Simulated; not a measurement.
```yaml
crystal:
  periodic: [false, false, false]
  atoms:
    - {symbol: Cu, position_ang: [-1.729883, -0.493045, -0.467951]}
    - {symbol: Cu, position_ang: [1.490311, -0.887183, 0.514743]}
    - {symbol: Cu, position_ang: [0.421408, -0.839925, -1.603751]}
    - {symbol: Cu, position_ang: [-0.597206, -0.550739, 1.616914]}
    - {symbol: Cu, position_ang: [-0.356687, -2.346626, 0.041042]}
    - {symbol: Cu, position_ang: [1.214045, 1.179072, -0.640269]}
    - {symbol: Cu, position_ang: [-0.823802, 1.144134, -1.909977]}
    - {symbol: Cu, position_ang: [-0.873480, 1.515593, 0.461857]}
    - {symbol: Te, position_ang: [1.255314, 1.278729, 1.987401]}
basis:
  gaussian: {orbitals: def2-TZVP, initial_orbitals: start.molden}
hamiltonian: {xc: pbe0, dispersion: d4}
scf: {omitted_lower_state_checks: [starts]}
output: {orbitals: {seedname: orbitals}}
```

The file start.molden holds the orbitals of an earlier run on this structure, at another level or in another basis.

```sh
$ dft run in.yaml --threads 4 --pin off --events-out ev --progress --plain --max-ram 6963MiB
```

Q: Does this run fit into the memory that it is given?

A: No. It has 410 basis functions, and the program plans for 8 GiB where 7 GiB are given.

Time and hardware: the PBE0-D4/def2-TZVP single point behind this (9 atoms in its input) lasted 15 s of wall time on 4 threads of Arm Neoverse V1. The host was shared with other jobs. The program was a development build.
